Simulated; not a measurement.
All-electron atom: Es+ in [Rn] 5f9 7s2 7p1 (not the ground configuration).

Calculated with a radial shooting solver on a logarithmic mesh with Libxc functionals: Dirac Kohn-Sham, BLYP, spin-unpolarised, spherical densities, finite nucleus; open shells are shared between the two j in proportion to 2j + 1; Fermi nuclear charge, rms radius 5.85 fm (estimated from 0.836 A^(1/3) + 0.57 fm).

Energy parts (hartree):
| part | energy |
|---|---|
| total | -33970.1433 |
| kinetic | 43416.9297 |
| electron-nucleus | -89299.1385 |
| Hartree | 12462.4641 |
| exchange-correlation | -550.3986 |

Orbitals (lengths in bohr, moments of r in powers of bohr; r(max) is where P^2 peaks):
[
 {"orbital": "1s1/2", "occ.": "2", "eigenvalue (hartree)": "-5094.162", "<r^4>": "1.315e-07", "<1/r>": "140.6", "r(max)": "0.007067", "<r^2>": "0.0002116", "small-component weight": "1.51e-01"},
 {"orbital": "2s1/2", "occ.": "2", "eigenvalue (hartree)": "-979.6308", "<r^4>": "0.00001713", "<1/r>": "36.18", "r(max)": "0.04325", "<r^2>": "0.003075", "small-component weight": "3.62e-02"},
 {"orbital": "2p1/2", "occ.": "2", "eigenvalue (hartree)": "-948.5434", "<r^4>": "9.520e-06", "<1/r>": "36.24", "r(max)": "0.03013", "<r^2>": "0.002077", "small-component weight": "3.65e-02"},
 {"orbital": "2p3/2", "occ.": "4", "eigenvalue (hartree)": "-744.5823", "<r^4>": "0.00002059", "<1/r>": "24.82", "r(max)": "0.04002", "<r^2>": "0.003233", "small-component weight": "2.98e-02"},
 {"orbital": "3s1/2", "occ.": "2", "eigenvalue (hartree)": "-253.5419", "<r^4>": "0.0006080", "<1/r>": "13.04", "r(max)": "0.1226", "<r^2>": "0.01996", "small-component weight": "1.26e-02"},
 {"orbital": "3p1/2", "occ.": "2", "eigenvalue (hartree)": "-239.0047", "<r^4>": "0.0005067", "<1/r>": "12.97", "r(max)": "0.1129", "<r^2>": "0.01776", "small-component weight": "1.26e-02"},
 {"orbital": "3p3/2", "occ.": "4", "eigenvalue (hartree)": "-191.1141", "<r^4>": "0.0008866", "<1/r>": "9.941", "r(max)": "0.1323", "<r^2>": "0.02379", "small-component weight": "1.06e-02"},
 {"orbital": "3d3/2", "occ.": "4", "eigenvalue (hartree)": "-168.1341", "<r^4>": "0.0005500", "<1/r>": "9.845", "r(max)": "0.1011", "<r^2>": "0.01768", "small-component weight": "1.05e-02"},
 {"orbital": "3d5/2", "occ.": "6", "eigenvalue (hartree)": "-158.8601", "<r^4>": "0.0006420", "<1/r>": "9.284", "r(max)": "0.1062", "<r^2>": "0.01926", "small-component weight": "1.00e-02"},
 {"orbital": "4s1/2", "occ.": "2", "eigenvalue (hartree)": "-67.82939", "<r^4>": "0.01190", "<1/r>": "5.598", "r(max)": "0.2719", "<r^2>": "0.09118", "small-component weight": "4.70e-03"},
 {"orbital": "4p1/2", "occ.": "2", "eigenvalue (hartree)": "-61.06199", "<r^4>": "0.01185", "<1/r>": "5.494", "r(max)": "0.2670", "<r^2>": "0.08996", "small-component weight": "4.60e-03"},
 {"orbital": "4p3/2", "occ.": "4", "eigenvalue (hartree)": "-48.11992", "<r^4>": "0.01948", "<1/r>": "4.455", "r(max)": "0.3039", "<r^2>": "0.1158", "small-component weight": "3.84e-03"},
 {"orbital": "4d3/2", "occ.": "4", "eigenvalue (hartree)": "-37.39737", "<r^4>": "0.01956", "<1/r>": "4.282", "r(max)": "0.2906", "<r^2>": "0.1130", "small-component weight": "3.63e-03"},
 {"orbital": "4d5/2", "occ.": "6", "eigenvalue (hartree)": "-35.08674", "<r^4>": "0.02231", "<1/r>": "4.084", "r(max)": "0.3008", "<r^2>": "0.1209", "small-component weight": "3.45e-03"},
 {"orbital": "4f5/2", "occ.": "6", "eigenvalue (hartree)": "-20.95822", "<r^4>": "0.02105", "<1/r>": "3.844", "r(max)": "0.2515", "<r^2>": "0.1100", "small-component weight": "3.11e-03"},
 {"orbital": "4f7/2", "occ.": "8", "eigenvalue (hartree)": "-20.32048", "<r^4>": "0.02240", "<1/r>": "3.769", "r(max)": "0.2559", "<r^2>": "0.1137", "small-component weight": "3.04e-03"},
 {"orbital": "5s1/2", "occ.": "2", "eigenvalue (hartree)": "-16.12527", "<r^4>": "0.1952", "<1/r>": "2.539", "r(max)": "0.5543", "<r^2>": "0.3740", "small-component weight": "1.62e-03"},
 {"orbital": "5p1/2", "occ.": "2", "eigenvalue (hartree)": "-13.33906", "<r^4>": "0.2257", "<1/r>": "2.429", "r(max)": "0.5657", "<r^2>": "0.3987", "small-component weight": "1.52e-03"},
 {"orbital": "5p3/2", "occ.": "4", "eigenvalue (hartree)": "-10.00544", "<r^4>": "0.3745", "<1/r>": "2.033", "r(max)": "0.6392", "<r^2>": "0.5132", "small-component weight": "1.24e-03"},
 {"orbital": "5d3/2", "occ.": "4", "eigenvalue (hartree)": "-5.91103", "<r^4>": "0.5762", "<1/r>": "1.817", "r(max)": "0.6774", "<r^2>": "0.6208", "small-component weight": "1.02e-03"},
 {"orbital": "5d5/2", "occ.": "6", "eigenvalue (hartree)": "-5.41350", "<r^4>": "0.6673", "<1/r>": "1.738", "r(max)": "0.7004", "<r^2>": "0.6673", "small-component weight": "9.62e-04"},
 {"orbital": "6s1/2", "occ.": "2", "eigenvalue (hartree)": "-2.80774", "<r^4>": "4.391", "<1/r>": "1.078", "r(max)": "1.154", "<r^2>": "1.754", "small-component weight": "4.10e-04"},
 {"orbital": "6p1/2", "occ.": "2", "eigenvalue (hartree)": "-1.95167", "<r^4>": "6.746", "<1/r>": "0.9662", "r(max)": "1.243", "<r^2>": "2.141", "small-component weight": "3.36e-04"},
 {"orbital": "6p3/2", "occ.": "4", "eigenvalue (hartree)": "-1.38512", "<r^4>": "12.99", "<1/r>": "0.7981", "r(max)": "1.442", "<r^2>": "2.955", "small-component weight": "2.44e-04"},
 {"orbital": "5f5/2", "occ.": "3.85714", "eigenvalue (hartree)": "-0.93239", "<r^4>": "3.456", "<1/r>": "1.257", "r(max)": "0.8286", "<r^2>": "1.327", "small-component weight": "5.38e-04"},
 {"orbital": "5f7/2", "occ.": "5.14286", "eigenvalue (hartree)": "-0.85884", "<r^4>": "3.924", "<1/r>": "1.223", "r(max)": "0.8450", "<r^2>": "1.404", "small-component weight": "5.14e-04"},
 {"orbital": "7s1/2", "occ.": "2", "eigenvalue (hartree)": "-0.48123", "<r^4>": "175.9", "<1/r>": "0.4042", "r(max)": "2.784", "<r^2>": "10.96", "small-component weight": "6.58e-05"},
 {"orbital": "7p1/2", "occ.": "0.333333", "eigenvalue (hartree)": "-0.31296", "<r^4>": "384.3", "<1/r>": "0.3324", "r(max)": "3.304", "<r^2>": "16.01", "small-component weight": "4.45e-05"},
 {"orbital": "7p3/2", "occ.": "0.666667", "eigenvalue (hartree)": "-0.24978", "<r^4>": "698.5", "<1/r>": "0.2831", "r(max)": "3.880", "<r^2>": "21.69", "small-component weight": "3.35e-05"}
]

The highest occupied level is 7p3/2 at -6.797 eV. The density falls to 0.001 e/bohr^3 at r = 5.07 bohr. The electron density at the nucleus is 1.121e+07 e/bohr^3. Summed over all electrons, <r^2> = 87.70 bohr^2, which gives a Langevin (diamagnetic) susceptibility term of -69.5 x 10^-6 cm^3/mol.

The calculation behind this took 0.2 s (wall time) on one thread (processor not recorded).
